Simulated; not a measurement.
Values are calculated unless marked as measured or tabulated.
Er+, 67 electrons, occupied as [Xe] 4f12 6s1 (the NIST ground configuration). Code: a radial shooting solver on a logarithmic mesh with Libxc functionals. Model: scalar-relativistic Kohn-Sham, revPBE, spin-polarised, spherical densities, point nucleus; open shells are filled with parallel spins first (spin-orbit coupling, left out, can overturn this in heavy ions).

Unscreened Slater integrals over Kohn-Sham orbitals (cm^-1). They are taken over the spin-up orbitals. Empty in this configuration: 5d.

F0(6s,6s): 54746
F0(6s,4f): 71199
G3(6s,4f): 2603.4
F0(6s,5p): 68115
G1(6s,5p): 5319.1
F0(6s,5s): 69230
G0(6s,5s): 2697.5
F0(6s,5d): 60270
G2(6s,5d): 22501
F0(4f,4f): 254370
F2(4f,4f): 117310
F4(4f,4f): 72959
F6(4f,4f): 52315
F0(4f,5p): 159110
F2(4f,5p): 53829
G2(4f,5p): 29320
G4(4f,5p): 22133
F0(4f,5s): 181780
G3(4f,5s): 34538
F0(4f,5d): 95648
F2(4f,5d): 19829
F4(4f,5d): 9293.9
G1(4f,5d): 10529
G3(4f,5d): 7683.4
G5(4f,5d): 5650.8
F0(5p,5p): 132790
F2(5p,5p): 71073
F0(5p,5s): 143480
G1(5p,5s): 94861
F0(5p,5d): 89408
F2(5p,5d): 37456
G1(5p,5d): 40996
G3(5p,5d): 24761
F0(5s,5s): 157880
F0(5s,5d): 92287
G2(5s,5d): 23407
F0(5d,5d): 71458
F2(5d,5d): 34874
F4(5d,5d): 22229

Derived for the open shells (J is the average intra-shell exchange parameter used in DFT+U). 4f: F4/F2 = 0.622, F6/F2 = 0.446, J = (286 F2 + 195 F4 + 250 F6)/6435 = 9457 cm^-1.

Time and hardware: the run behind this took 0.45 s of wall time on one thread (processor not recorded).
